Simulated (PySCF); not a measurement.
PySCF input:

```python
from pyscf import gto, scf, dft

mol = gto.M(
    atom='''
    Mg   -0.00000000   -0.00000000   -1.24137164
    Cl    0.00000000    0.00000000    0.87626233
    ''',
    basis='def2-tzvpd',
    charge=0,
    spin=1,
    symmetry='C2v',
    verbose=4,
)

mf = dft.UKS(mol, xc='m062x').density_fit(auxbasis='def2-universal-jkfit')
mf.grids.level = 4
mf.conv_tol = 1e-9
mf.max_cycle = 100
mf.max_memory = 1500
mf.kernel()
if not mf.converged:
    mf = mf.newton()
    mf.kernel(mf.make_rdm1())
mf.analyze()
```

What final total energy does it print?

-660.30165 Eh (M06-2X/def2-TZVPD).
